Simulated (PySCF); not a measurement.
F2Si, neutral, multiplicity 1. Atoms are numbered in the order given.

```xyz
3

Si     0.0000     0.0000     0.5780
F      0.0000     1.2383    -0.4496
F      0.0000    -1.2383    -0.4496
```
Charge 0, spin multiplicity 1.

The structure is a stationary point at TPSSh-D3(BJ)/def2-TZVP. The isomer is the one that the SMILES or the coordinates give; other isomers of the formula were not compared.

Computed with HF/def2-TZVPD (PySCF).

Mulliken values depend strongly on the basis, most of all with diffuse functions as here. ESP charges are fitted to the potential on shells at 1.4 to 2.0 van der Waals radii. Atomic charges (e):

| atom | Mulliken | meta-Löwdin | ESP fit | IAO |
|---|---|---|---|---|
| Si1 | 0.69 | 1.10 | 0.34 | … |
| F2 | -0.34 | -0.55 | -0.17 | … |
| F3 | -0.34 | -0.55 | -0.17 | … |

Question: Fill in the missing entries. (Estimate from the structure and the level; the computed values follow.)

Answer: 
- Si1, IAO: 1.17
- F2, IAO: -0.58
- F3, IAO: -0.58
